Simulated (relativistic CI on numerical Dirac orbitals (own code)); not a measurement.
**Forbidden lines of Pa LXVIII**

Computed by Dirac-Coulomb-Breit CI, separate exchange-only KLI orbitals for each configuration, a model potential for QED, unscaled Slater integrals (own radial code, finite nucleus).

CI space (outside the closed core [Ne]): 3s²3p⁶3d⁶, 3s²3p⁵3d⁷, 3s²3p⁴3d⁸, 3s3p⁶3d⁷, 3p⁶3d⁸, 3s3p⁵3d⁸, 3s²3p⁶3d⁵4s, 3s²3p⁶3d⁵4p, 3s²3p⁴3d⁷4s, 3s²3p⁶3d⁵4d, 3s²3p⁴3d⁷4p, 3s²3p⁵3d⁶4s, 3s²3p⁶3d⁵4f, 3s²3p⁴3d⁷4d, 3s²3p⁵3d⁶4p, 3s3p⁵3d⁷4s, 3s²3p⁶3d⁴4s², 3s²3p⁵3d⁶4d, 3s3p⁶3d⁶4s, 3p⁶3d⁷4s, 3s²3p⁶3d⁵5s, 3s²3p⁵3d⁵4s², 3p⁶3d⁷4d, 3s3p⁶3d⁵4s². Levels of other configurations are missing.

```tsv
λ vac (Å)	Lower	Upper	Type	A (s⁻¹)	gf	Branching (%)
59.293	3s²3p⁶3d⁶ ⁵D3 [19]	3s²3p⁶3d⁶ ³F3 [33]	M1	4.69e+07	1.73e-04	34.8
61.477	3s²3p⁶3d⁶ ³H4 [18]	3s²3p⁶3d⁶ ¹G4 [31]	M1	7.30e+07	3.72e-04	51.4
61.660	3s²3p⁶3d⁶ ³F4 [1]	3s²3p⁶3d⁶ ³D3 [10]	M1	1.55e+07	6.17e-05	70.3
61.794	3s²3p⁶3d⁶ ³G5 [8]	3s²3p⁶3d⁶ ¹G4 [24]	M1	3.48e+07	1.79e-04	67.7
63.169	3s²3p⁶3d⁶ ³H5 [20]	3s²3p⁶3d⁶ ¹G4 [31]	M1	4.51e+07	2.43e-04	31.8
63.363	3s²3p⁶3d⁶ ⁵D3 [4]	3s²3p⁶3d⁶ ⁵D3 [19]	M1	4.42e+07	1.86e-04	41.6
63.418	3s²3p⁶3d⁶ ⁵D4 [5]	3s²3p⁶3d⁶ ⁵D3 [19]	M1	3.57e+07	1.51e-04	33.7
64.126	3s²3p⁶3d⁶ ⁵D2 [16]	3s²3p⁶3d⁶ ³P1 [30]	M1	1.68e+08	3.11e-04	78.1
64.842	3s²3p⁶3d⁶ ⁵D4 [5]	3s²3p⁶3d⁶ ³H4 [18]	M1	8.74e+07	4.96e-04	79.1
65.028	3s²3p⁶3d⁶ ³H6 [7]	3s²3p⁶3d⁶ ¹I6 [21]	M1	2.60e+07	2.14e-04	70.5
65.681	3s²3p⁶3d⁶ ³F4 [1]	3s²3p⁶3d⁶ ³G5 [8]	M1	1.34e+07	9.54e-05	99.8
65.981	3s²3p⁶3d⁶ ³P2 [2]	3s²3p⁶3d⁶ ³F2 [9]	M1	3.93e+07	1.28e-04	99.9
66.196	3s²3p⁶3d⁶ ³H6 [7]	3s²3p⁶3d⁶ ³H5 [20]	M1	3.56e+07	2.57e-04	53.2
66.401	3s²3p⁶3d⁶ ³G5 [8]	3s²3p⁶3d⁶ ³H5 [20]	M1	1.76e+07	1.28e-04	26.3
67.057	3s²3p⁶3d⁶ ⁵D3 [4]	3s²3p⁶3d⁶ ⁵D2 [16]	M1	1.06e+08	3.58e-04	73.4
69.313	3s²3p⁶3d⁶ ³F4 [1]	3s²3p⁶3d⁶ ⁵D4 [5]	M1	6.30e+07	4.09e-04	100.0
69.379	3s²3p⁶3d⁶ ³F4 [1]	3s²3p⁶3d⁶ ⁵D3 [4]	M1	5.45e+07	2.75e-04	74.2
69.630	3s²3p⁶3d⁶ ⁵D1 [6]	3s²3p⁶3d⁶ ⁵D2 [16]	M1	3.39e+07	1.23e-04	23.4
71.105	3s²3p⁶3d⁶ ³P2 [2]	3s²3p⁶3d⁶ ⁵D1 [6]	M1	7.31e+07	1.66e-04	86.4
74.006	3s²3p⁶3d⁶ ³P2 [2]	3s²3p⁶3d⁶ ⁵D3 [4]	M1	1.90e+07	1.09e-04	25.8
```

Terms are leading LS components. Brackets give the number of a level in order of energy, since labels repeat. The list gives strong lines, with weight on those to low levels, among the lowest 400 of 9930 levels, so that lines to higher ones, which can be the strongest, are missing. Levels whose partners in the same complex of configurations lie outside the list can be far off, and so can their lines. Rates are taken at the computed energies, electric ones in the length gauge.

At this charge energies of transitions that change n are usually good to better than 1 %, and those within a shell (Δn = 0) to a few per cent.

LS names give the leading component of a level, which can be under half, so a name can repeat, a term be missing and a line seem to break the LS rules.

The run behind this took 15 s on one thread (processor not recorded).
